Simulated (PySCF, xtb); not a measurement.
Al(F)2(Cl)(NH3) (AlClF₂H₃N), SMILES N.[F][Al]([F])[Cl] (of its parts, which are bonded in the computed structure), neutral, multiplicity 1.

GFN2-xTB (xtb) at its own geometry gives an orbital gap of 7.51 eV and a dipole moment of 6.22 D.

The structure is a stationary point at B3LYP-D3(BJ)/def2-SVP.

Task: What does PBE/def2-TZVP in PySCF give? (An estimate is asked for; the answer gives what the named calculation found.)

Result: gap 6.01 eV (levels -7.36 and -1.36 eV), dipole 6.21 D.
